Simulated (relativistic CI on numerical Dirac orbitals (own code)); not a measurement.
## Slater and spin-orbit integrals, Th49+

These numbers are calculated, not measured: Dirac-Coulomb-Breit CI, KLI orbitals optimised for each configuration, a model potential for QED, unscaled Slater integrals (own radial code, finite nucleus).

Slater integrals F^k, G^k are unscaled and averaged over j, outside the closed core [Ar] 3d10; ζ comes from projecting the Hamiltonian with its Breit term on Σ l·s of the shell.

- 4s2 4p6 4d5: F^2(4d,4d) = 312060, F^4(4d,4d) = 212630, ζ(4d) = 165370 cm⁻¹; <r>(4d) = 0.3197, <r^2>(4d) = 0.117 (bohr units).
- 4s2 4p6 4d4 4f: F^2(4d,4d) = 311890, F^4(4d,4d) = 212510, ζ(4d) = 165200, F^2(4d,4f) = 315440, F^4(4d,4f) = 204560, G^1(4d,4f) = 308910, G^3(4d,4f) = 217640, G^5(4d,4f) = 161350, ζ(4f) = 33785 cm⁻¹; <r>(4d) = 0.3199, <r^2>(4d) = 0.1172, <r>(4f) = 0.2944, <r^2>(4f) = 0.09789 (bohr units).
- 4s2 4p5 4d6: ζ(4p) = 1.3698e+06, F^2(4d,4d) = 312000, F^4(4d,4d) = 212580, F^2(4p,4d) = 311870, G^1(4p,4d) = 384180, G^3(4p,4d) = 246480, ζ(4d) = 164890 cm⁻¹; <r>(4p) = 0.3194, <r^2>(4p) = 0.1159, <r>(4d) = 0.3198, <r^2>(4d) = 0.117 (bohr units).

Give the Racah parameters of the d shell in 4s2 4p6 4d5.

B = F²/49 − 5F⁴/441 = 3958 cm⁻¹ and C = 35F⁴/441 = 16875 cm⁻¹.

Averages of the first 9 configurations, taken without configuration mixing, which lowers the lowest level and can move excited configurations by several eV; other configurations of the list can lie among them:

```tsv
Configuration	Parity	States	Average energy above the lowest level (eV)
4s2 4p6 4d5	even	252	105.7
4s2 4p6 4d4 4f	odd	2940	406.6
4s2 4p5 4d6	odd	1260	459.5
4s 4p6 4d5 4f	odd	7056	1088.2
4p6 4d7	even	120	1480.8
4p5 4d8	odd	270	1830.5
4s2 4p6 4d3 5s2	even	120	1758.9
4s2 4p6 4d2 4f 5s2	odd	630	2058.2
4s 4p6 4d3 4f 5s2	odd	3360	2741.0
```

The calculation behind this took 1 s of wall time on one thread of Arm Neoverse V2. The host was shared, so the time is rough.
